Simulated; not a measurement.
Values are calculated unless marked as measured or tabulated.
Question: Level of theory: scalar-relativistic Kohn-Sham, exchange-only LDA, spin-polarised, spherical densities, finite nucleus; open shells are filled with parallel spins first (spin-orbit coupling, left out, can overturn this in heavy ions); Fermi nuclear charge, rms radius of each element as measured or else 0.836 A^(1/3) + 0.57 fm (a radial shooting solver on a logarithmic mesh with Libxc functionals). Response by self-consistent Sternheimer equations with the Hartree and adiabatic exchange-only LDA kernel, the relativistic mass of each level held fixed and spin-orbit coupling left out. For heavy and open-shell atoms this level of theory can miss by tens of per cent. Rank In2+, Ra+, Al+, Fm, Kr3+, Bi (NIST ground configurations) by static dipole polarisability, largest first.

Answer: Fm 121.5, Ra+ 104.6, Bi 61.60, Al+ 23.92, In2+ 13.32, Kr3+ 5.471 bohr^3.

Timing: 6 timed runs behind this took 0.65 to 6.4 s of wall time each (median 3.1 s), on one thread (processor not recorded).
